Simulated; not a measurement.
Trend from K2+ to Fr2+: ionisation energy by Delta-SCF between NIST ground configurations, and size. Calculated with a radial shooting solver on a logarithmic mesh with Libxc functionals: Dirac Kohn-Sham, LDA (Slater exchange, Perdew-Wang correlation), spin-unpolarised, spherical densities, finite nucleus; open shells are shared between the two j in proportion to 2j + 1; Fermi nuclear charge, rms radius of each element as measured or else 0.836 A^(1/3) + 0.57 fm.

species	configuration	configuration of the ion	IE (eV)	NIST (eV)	kind	-e(HOMO) (eV)	r at 0.001 e/bohr^3 (bohr)
K2+	[Ne] 3s2 3p5	[Ne] 3s2 3p4	46.956	45.803	semi-emp.	39.172 (3p3/2)	3.09
Rb2+	[Ar] 3d10 4s2 4p5	[Ar] 3d10 4s2 4p4	40.346	39.247	semi-emp.	33.564 (4p3/2)	3.41
Cs2+	[Kr] 4d10 5s2 5p5	[Kr] 4d10 5s2 5p4	34.354	33.195	semi-emp.	28.374 (5p3/2)	3.81
Fr2+	[Hg] 6p5	[Hg] 6p4	32.360	34	semi-emp.	25.656 (6p3/2)	3.97

Reference values: NIST Atomic Spectra Database (exp. = measured, semi-emp. = semi-empirical, theory = theoretical value adopted there). Spin polarisation and multiplet splitting are left out, so open shells lie too high by an amount that depends on their filling. Sharing an open shell by 2j + 1 raises it above the true ground level by a part of the spin-orbit splitting, which enters the differences from NIST.

Beside tabulated values, note that spin-unpolarised runs miss the spin-polarisation part of the exchange energy of open shells.

Time and hardware: 8 timed runs behind this took 0.08 to 0.23 s of wall time each (median 0.15 s), on one thread (processor not recorded).
